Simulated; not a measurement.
Results of a calculation; reference values are marked as such.
Cr III, configuration [Ne] 3s1 3p6 3d4 4p1 (not the ground configuration). Code: a radial shooting solver on a logarithmic mesh with Libxc functionals. Model: non-relativistic Kohn-Sham, B86b exchange with PBE correlation, spin-unpolarised, spherical densities, point nucleus.

Unscreened Slater integrals over Kohn-Sham orbitals (eV). Empty in this configuration: 4s.

integral,value
"F0(4p,4p)",8.2197
"F2(4p,4p)",4.3873
"F0(4p,3d)",10.454
"F2(4p,3d)",2.5724
"G1(4p,3d)",1.0483
"G3(4p,3d)",0.91511
"F0(4p,3p)",10.629
"F2(4p,3p)",2.1936
"G0(4p,3p)",0.56425
"G2(4p,3p)",0.65887
"F0(4p,3s)",10.672
"G1(4p,3s)",0.65772
"F0(4p,4s)",8.7942
"G1(4p,4s)",5.8663
"F0(3d,3d)",22.641
"F2(3d,3d)",10.612
"F4(3d,3d)",6.6303
"F0(3d,3p)",24.210
"F2(3d,3p)",11.562
"G1(3d,3p)",14.338
"G3(3d,3p)",8.7210
"F0(3d,3s)",24.727
"G2(3d,3s)",10.923
"F0(3d,4s)",11.904
"G2(3d,4s)",1.4731
"F0(3p,3p)",26.187
"F2(3p,3p)",13.166
"F0(3p,3s)",26.776
"G1(3p,3s)",17.802
"F0(3p,4s)",12.144
"G1(3p,4s)",0.87782
"F0(3s,3s)",27.419
"F0(3s,4s)",12.204
"G0(3s,4s)",0.63171
"F0(4s,4s)",9.5491

Derived for the open shells (J is the average intra-shell exchange parameter used in DFT+U). 3d: Racah B = F2/49 - 5 F4/441 = 0.1414 eV, C = 35 F4/441 = 0.5262 eV, C/B = 3.72, F4/F2 = 0.625, J = (F2 + F4)/14 = 1.232 eV. 4p: J = F2/5 = 0.8775 eV.

The calculation behind this needed 0.09 s on one thread (processor not recorded).
